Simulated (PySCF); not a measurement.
Constitutional and geometric isomers with formula C3H6Si. Isolated molecules, 0 K electronic values unless said otherwise. One relaxed conformer stands for each flexible species; it need not be the lowest. Strings in code marks are SMILES.

Quantity: vertical ionisation energy (energy after one electron is removed minus that of the parent at the parent's geometry), in eV.

A: `C=C=C[SiH3]`
B: `CC=C=[SiH2]`
C: `CC#C[SiH3]`
D: `C=[Si]1CC1`
E: `C1=[SiH]CC1`
F: `[SiH3]C1C=C1`

Task: Put the candidates in order of vertical ionisation energy (energy after one electron is removed minus that of the parent at the parent's geometry), lowest first, for B3LYP/6-31G* // PBE-D3(BJ)/def2-TZVP (PySCF).

Result: E (7.80 eV), B (7.98 eV), D (8.18 eV), F (9.00 eV), A (9.44 eV), C (9.62 eV)
